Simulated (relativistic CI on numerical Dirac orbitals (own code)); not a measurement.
# Electric-dipole transitions in Mc70+

Calculated at this level of theory: Dirac-Coulomb-Breit CI, separate exchange-only KLI orbitals for each configuration, model QED (radiative potential, 1s self-energy scaled to tabulated hydrogen-like ionisation energies up to Z = 110 and extrapolated), unscaled Slater integrals (own radial code, finite nucleus).

CI space (outside the closed core [Ar] 3d10): 4s2 4p6 4d9, 4s2 4p6 4d8 4f, 4s2 4p5 4d10, 4s2 4p5 4d9 4f, 4s 4p6 4d10, 4s 4p6 4d9 4f, 4s2 4p6 4d8 5s, 4s2 4p6 4d7 4f 5s, 4s2 4p6 4d8 5p, 4s2 4p5 4d9 5s, 4s2 4p6 4d7 5s 5p, 4s2 4p6 4d8 5f, 4s 4p6 4d8 4f 5s, 4s2 4p5 4d9 5d, 4p6 4d10 4f, 4s2 4p6 4d8 6p, 4s2 4p6 4d8 6f, 4s2 4p5 4d9 5g, 4s 4p6 4d9 5p, 4s2 4p5 4d9 6s, 4s2 4p6 4d8 7p, 4p6 4d10 5p, 4s2 4p6 4d8 7f, 4p6 4d9 4f2, 4p6 4d8 4f3, 4p5 4d10 4f2, 4p5 4d9 4f3, 4p6 4d8 4f2 5s, 4s2 4p6 4d7 5s2, 4s2 4p6 4d6 4f 5s2, 4s2 4p5 4d7 4f 5s2, 4s 4p6 4d7 4f 5s2, 4p6 4d10 5s, 4p5 4d10 4f 5s. Double excitations out of closed p, d and f shells are left out; levels of such configurations are missing from the list, as are those of other unlisted configurations, and high levels can miss mixing partners. These lack a partner that the ground configuration has and come out too high: 4s2 4p6 4d8 5p, 4s2 4p5 4d9 5s, 4s2 4p6 4d8 5f, 4s2 4p5 4d9 5d, 4s2 4p6 4d8 6p.

```tsv
λ vac (nm)	Lower	Upper	A (s⁻¹)	E lower (10³ cm⁻¹)	E upper (10³ cm⁻¹)
0.66995	4s2 4p6 4d9 2D_5/2 [1]	4s2 4p5 4d9 5s 2D°_5/2 [265]	4.46e+13	0.0	14926.6
0.67207	4s2 4p6 4d9 2D_5/2 [1]	4s2 4p5 4d9 5s 2F°_7/2 [262]	3.30e+13	0.0	14879.5
0.76714	4s2 4p6 4d9 2D_5/2 [1]	4s2 4p6 4d8 5p 2F°_7/2 [184]	2.52e+13	0.0	13035.5
0.76940	4s2 4p6 4d9 2D_3/2 [2]	4s2 4p6 4d8 5p 2D°_3/2 [239]	3.95e+13	1396.3	14393.4
0.88032	4s2 4p6 4d9 2D_3/2 [2]	4s2 4p5 4d10 2P°_1/2 [177]	8.82e+13	1396.3	12755.8
1.9544	4s2 4p6 4d9 2D_5/2 [1]	4s2 4p6 4d8 4f 2P°_3/2 [61]	1.81e+13	0.0	5116.5
1.9811	4s2 4p6 4d9 2D_5/2 [1]	4s2 4p6 4d8 4f 2D°_5/2 [56]	6.58e+12	0.0	5047.7
1.9883	4s2 4p6 4d9 2D_5/2 [1]	4s2 4p6 4d8 4f 2F°_7/2 [54]	1.35e+13	0.0	5029.4
1.9904	4s2 4p6 4d9 2D_5/2 [1]	4s2 4p6 4d8 4f 2D°_5/2 [52]	6.51e+12	0.0	5024.0
1.9992	4s2 4p6 4d9 2D_3/2 [2]	4s2 4p6 4d8 4f 2F°_5/2 [78]	1.16e+13	1396.3	6398.2
2.0192	4s2 4p6 4d9 2D_3/2 [2]	4s2 4p6 4d8 4f 2D°_3/2 [77]	1.07e+13	1396.3	6348.8
2.1972	4s2 4p6 4d8 4f 4I°_15/2 [15]	4s2 4p5 4d9 4f 4H_13/2 [116]	6.83e+12	3606.7	8157.9
2.1994	4s2 4p6 4d8 4f 2I°_13/2 [6]	4s2 4p5 4d9 4f 2H_11/2 [100]	7.08e+12	3196.7	7743.3
2.2029	4s2 4p6 4d8 4f 4F°_7/2 [5]	4s2 4p5 4d9 4f 4F_5/2 [96]	4.03e+12	3177.8	7717.3
2.2039	4s2 4p6 4d8 4f 4H°_13/2 [18]	4s2 4p5 4d9 4f 4G_11/2 [118]	5.18e+12	3644.4	8181.7
2.2094	4s2 4p6 4d8 4f 4H°_11/2 [9]	4s2 4p5 4d9 4f 4G_9/2 [101]	6.20e+12	3238.1	7764.2
2.2174	4s2 4p6 4d8 4f 4G°_9/2 [7]	4s2 4p5 4d9 4f 2G_7/2 [98]	5.45e+12	3218.2	7728.0
2.5477	4s2 4p6 4d9 2D_3/2 [2]	4s2 4p6 4d8 4f 2F°_5/2 [70]	2.40e+12	1396.3	5321.4
2.5517	4s2 4p6 4d9 2D_5/2 [1]	4s2 4p6 4d8 4f 2F°_7/2 [28]	2.25e+12	0.0	3918.9
2.5547	4s2 4p6 4d9 2D_5/2 [1]	4s2 4p6 4d8 4f 2D°_5/2 [27]	2.21e+12	0.0	3914.3
```

Terms are leading LS components. Brackets give the number of a level in order of energy, since labels repeat. The list gives strong lines, with weight on those to low levels, without lines whose two gauges differ by over a factor of 2.5, among the lowest 400 of 8754 levels, so that lines to higher ones, which can be the strongest, are missing. Levels whose partners in the same complex of configurations lie outside the list can be far off, and so can their lines. Rates are taken at the computed energies, electric ones in the length gauge.

At this charge energies of transitions that change n are usually good to better than 1 %, and those within a shell (Δn = 0) to a few per cent.

LS names give the leading component of a level, which can be under half, so a name can repeat, a term be missing and a line seem to break the LS rules.

The calculation behind this took 12 s on one thread of Arm Neoverse V1. The host was shared with other jobs, which can slow a run.
